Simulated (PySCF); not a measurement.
# Splitting trees

Bonds: Ti1-C2 2.361 Å, Ti1-C3 2.370 Å, Ti1-C4 2.369 Å, Ti1-C5 2.373 Å, Ti1-C6 2.371 Å, Ti1-F12 1.749 Å, Ti1-F13 1.750 Å, Ti1-F14 1.749 Å, C2-C3 1.416 Å, C2-C6 1.417 Å, C3-C4 1.414 Å, C4-C5 1.419 Å, C5-C6 1.412 Å. C2 carries H7; C3 carries H8; C4 carries H9; C5 carries H10; C6 carries H11.

Method: J couplings at PBE/pcJ-1 (pcSseg-1 on Ti) (spin–dipole term only in couplings to heteroatoms), B3LYP/pcSseg-1 (pcSseg-2 on Ti) with gauge-including orbitals, geometry: PBE0-D3(BJ)/def2-SVP, in PySCF 2.14.0 with density-fitted response routines (rapidly exchanging positions averaged, non-relativistic, a single conformation, gas phase).

δ = σ(ref) − σ, references computed at the same level: TMS for 1H (31.38 ppm); CFCl3 for 19F (171.94 ppm).

Spectrometer: 400 MHz for 1H. First-order analysis; couplings under 1 Hz (under 4 Hz in carbon signals) are ignored, and nearly equal couplings are merged; the smaller ones broaden or split the lines further.

**Question.** What pattern does H7/H8/H9/H10/H11 show (1H)?

**Answer.** A quartet at δ 6.49: 1.2 Hz to F12/F13/F14 (3 × 19F, 3 bonds away). Lines in Hz from the centre (relative intensity): +1.8 (1), +0.6 (3), -0.6 (3), -1.8 (1). The outer lines are 3.6 Hz apart, the sum of the couplings kept, or 0.009 ppm at this field.

**Question.** What pattern does F12/F13/F14 show (19F)?

**Answer.** A sextet at δ 267.3: 1.2 Hz to H7/H8/H9/H10/H11 (5 × 1H, 3 bonds away). Lines in Hz from the centre (relative intensity): +3.0 (1), +1.8 (5), +0.6 (10), -0.6 (10), -1.8 (5), -3.0 (1). The outer lines are 6.0 Hz apart, the sum of the couplings kept, or 0.016 ppm at this field.

Wall-clock times with 14 atoms in the input: B3LYP/pcSseg-1 Ti:pcSseg-2 NMR shielding, 39 s; PBE/pcJ-1 Ti:pcSseg-1 indirect spin-spin coupling, 76 s. They ran on one thread of Arm Neoverse V1. The times give a sense of scale, and aren't a controlled comparison. The hosts were shared with other jobs.
